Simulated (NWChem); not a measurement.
System meant: C₂H₁₀Al₂O₂; SMILES of its parts [AlH2][O]C.[AlH2][O]C

Here is an NWChem input.

```
start job
memory heap 200 mb stack 900 mb global 1100 mb
geometry units angstroms noautoz
  Al     1.427433    -0.000018     0.000143
  Al    -1.427190    -0.000018     0.000143
  O      0.000121     1.200870    -0.040795
  C      0.000133     2.610332     0.011080
  H      0.890103     2.972973     0.549040
  H      0.000592     3.038259    -1.004354
  H     -0.890283     2.973016     0.548263
  H      2.210617     0.103188     1.382524
  H      2.210458    -0.103227    -1.382336
  O      0.000121    -1.200901     0.041195
  C      0.000134    -2.610351    -0.011007
  H     -0.890283    -2.972914    -0.548273
  H      0.890104    -2.972871    -0.549049
  H      0.000592    -3.038506     1.004330
  H     -2.210380     0.103198     1.382520
  H     -2.210221    -0.103238    -1.382331
end
basis spherical
  * library def2-svp
end
dft
  xc b3lyp
  iterations 4
  mulliken
end
task dft energy
```

End of the output:

```
    Atom       Charge   Shell Charges
 -----------   ------   -------------------------------------------------------
    1 Al  13    12.64   2.00  1.93  0.55  0.29  5.81  0.95  0.67  0.43
    2 Al  13    12.64   2.00  1.93  0.55  0.29  5.81  0.95  0.67  0.43
    3 O    8     8.21   1.97  0.88  0.56  2.79  1.98  0.01
    4 C    6     5.90   1.96  0.57  0.30  1.83  1.11  0.13
    5 H    1     0.97   0.65  0.26  0.06
    6 H    1     0.98   0.65  0.26  0.06
    7 H    1     0.97   0.65  0.26  0.06
    8 H    1     1.16   0.64  0.51  0.01
    9 H    1     1.16   0.64  0.51  0.01
   10 O    8     8.21   1.97  0.88  0.56  2.79  1.98  0.01
   11 C    6     5.90   1.96  0.57  0.30  1.83  1.11  0.13
   12 H    1     0.97   0.65  0.26  0.06
   13 H    1     0.97   0.65  0.26  0.06
   14 H    1     0.98   0.65  0.26  0.06
   15 H    1     1.16   0.64  0.51  0.01
   16 H    1     1.16   0.64  0.51  0.01

 center of mass
 --------------
 x =  -0.00000088 y =  -0.00000051 z =   0.00001425

 moments of inertia (a.u.)
 ------------------
         981.883241986104          -0.000000000000          -0.000000000000
          -0.000000000000         513.638577318439          -0.000000000000
          -0.000000000000          -0.000000000000        1416.904208818790

     Multipole analysis of the density
     ---------------------------------

     L   x y z        total         alpha         beta         nuclear
     -   - - -        -----         -----         ----         -------
     0   0 0 0     -0.000000    -32.000000    -32.000000     64.000000

     1   1 0 0      0.000011      0.000006      0.000006      0.000000
     1   0 1 0      0.000015      0.000008      0.000008      0.000000
     1   0 0 1     -0.000061     -0.000031     -0.000031      0.000000

     2   2 0 0    -45.623803   -157.943219   -157.943219    270.262634
     2   1 1 0     -0.000002     -0.000008     -0.000008      0.000014
     2   1 0 1      0.000002      0.000002      0.000002     -0.000003
     2   0 2 0    -27.874976   -297.302880   -297.302880    566.730784
     2   0 1 1     -0.366055     -1.043750     -1.043750      1.721445
     2   0 0 2    -44.378615    -41.640543    -41.640543     38.902472

 ------------------------------------------------------------------------
 dft energy failed                                                                                  0
 ------------------------------------------------------------------------
 ------------------------------------------------------------------------
  current input line :
    29: task dft energy
 ------------------------------------------------------------------------
 ------------------------------------------------------------------------
 This type of error is most commonly associated with calculations not reaching convergence criteria
 ------------------------------------------------------------------------
 For more information see the NWChem manual at https://nwchemgit.github.io

0:dft energy failed:Received an Error in Communication
```

Problem. What is wrong, and how is it mended?

Solution. Convergence was not reached. Cause: the SCF was allowed too few iterations. This input runs:
```
start job
memory heap 200 mb stack 900 mb global 1100 mb
geometry units angstroms noautoz
  Al     1.427433    -0.000018     0.000143
  Al    -1.427190    -0.000018     0.000143
  O      0.000121     1.200870    -0.040795
  C      0.000133     2.610332     0.011080
  H      0.890103     2.972973     0.549040
  H      0.000592     3.038259    -1.004354
  H     -0.890283     2.973016     0.548263
  H      2.210617     0.103188     1.382524
  H      2.210458    -0.103227    -1.382336
  O      0.000121    -1.200901     0.041195
  C      0.000134    -2.610351    -0.011007
  H     -0.890283    -2.972914    -0.548273
  H      0.890104    -2.972871    -0.549049
  H      0.000592    -3.038506     1.004330
  H     -2.210380     0.103198     1.382520
  H     -2.210221    -0.103238    -1.382331
end
basis spherical
  * library def2-svp
end
dft
  xc b3lyp
  iterations 150
  mulliken
end
task dft energy
```
It converges to -717.39035 Ha (B3LYP/def2-SVP).
